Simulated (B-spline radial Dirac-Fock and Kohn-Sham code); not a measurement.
**Magnetic form factor of the 3d shell of Po⁵⁷⁺**

System: polonium as Po⁵⁷⁺, configuration [Ar] 3d9.

Input file task.json (cfg lists n, l and occupation; rrms is the nuclear radius in fm):

```json
{"items": [{
  "Z": 84,
  "q": 57,
  "cfg": [[1, 0, 2], [2, 0, 2], [2, 1, 6], [3, 0, 2], [3, 1, 6], [3, 2, 9]],
  "A": 209,
  "rrms": 5.5628,
  "do": ["scatter"],
  "s": [0.0, 0.05, 0.1, 0.15, 0.2, 0.25, 0.3, 0.35, 0.4, 0.45, 0.5, 0.6, 0.7, 0.8, 0.9, 1.0, 1.1, 1.2, 1.4, 1.6, 1.8, 2.0, 2.5, 3.0, 3.5, 4.0, 5.0, 6.0],
  "pz": [0, 0.1, 0.2, 0.3, 0.4, 0.5, 0.6, 0.8, 1.0, 1.2, 1.4, 1.6, 1.8, 2.0, 2.5, 3.0, 4.0, 5.0, 7.0, 10.0, 15.0, 20.0, 30.0, 40.0, 60.0, 100.0],
  "hv_scatter": [1000, 5000, 8047.8, 10000, 17479.3, 100000, 500000, 1000000]
}]}
```

Command: `python xray_run.py task.json out`

Calculated with a radial finite-basis atomic code, using Dirac-Fock orbitals of the configuration average with a finite nucleus. ⟨j_K⟩ is the integral of the 3d radial density with the spherical Bessel function j_K(4πsr), s = sin θ/λ.

```
s (Å⁻¹)    ⟨j0⟩    ⟨j2⟩    ⟨j4⟩
      0  1.0000  0.0000  0.0000
   0.05  0.9995  0.0002  0.0000
    0.1  0.9981  0.0008  0.0000
   0.15  0.9957  0.0017  0.0000
    0.2  0.9924  0.0030  0.0000
   0.25  0.9882  0.0047  0.0000
    0.3  0.9831  0.0067  0.0000
   0.35  0.9770  0.0091  0.0000
    0.4  0.9701  0.0119  0.0001
   0.45  0.9623  0.0149  0.0001
    0.5  0.9537  0.0183  0.0001
    0.6  0.9340  0.0260  0.0003
    0.7  0.9113  0.0348  0.0005
    0.8  0.8858  0.0445  0.0009
    0.9  0.8577  0.0550  0.0014
      1  0.8274  0.0662  0.0020
    1.1  0.7951  0.0779  0.0029
    1.2  0.7612  0.0899  0.0040
    1.4  0.6898  0.1143  0.0069
    1.6  0.6155  0.1381  0.0109
```

Radial moments of the shell: ⟨r²⟩ = 0.02574, ⟨r⁴⟩ = 0.001121, ⟨r⁶⟩ = 7.415e-05 in powers of bohr.
